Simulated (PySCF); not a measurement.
H₂FNSi, singlet, geometry from GFN2-xTB.

The PySCF input:
```python
from pyscf import gto, scf, dft, solvent

mol = gto.Mole()
mol.atom = '''
    Si   -0.369877    0.140385    0.529829
    F     0.843035    1.019484   -0.157088
    N    -0.275521   -1.144685   -0.585106
    H     0.383385   -1.169506   -1.352283
    H    -0.863775   -1.958449   -0.555794
'''
mol.basis = 'def2-svp'
mol.charge = 0
mol.spin = 0
mol.verbose = 4
mol.build()

mf = dft.RKS(mol)
mf.xc = 'pbe'
mf = mf.PCM()
mf.with_solvent.method = 'IEF-PCM'
mf.with_solvent.eps = 32.613
mf.kernel()
```

**Question.** Predict the Mulliken (on the basis functions themselves) charges in atom order from PBE/def2-SVP, IEF-PCM(methanol) run with PySCF.

**Answer.** Si1 0.35, F2 -0.35, N3 -0.29, H4 0.14, H5 0.15

**Question.** Estimate the nuclear repulsion energy that PBE/def2-SVP, IEF-PCM(methanol) returns for this input.

**Answer.** 101.4324 Eh

**Question.** What number of basis functions does PBE/def2-SVP, IEF-PCM(methanol) give?

**Answer.** 56

**Question.** Predict the HOMO energy from PBE/def2-SVP, IEF-PCM(methanol).

**Answer.** -5.94 eV
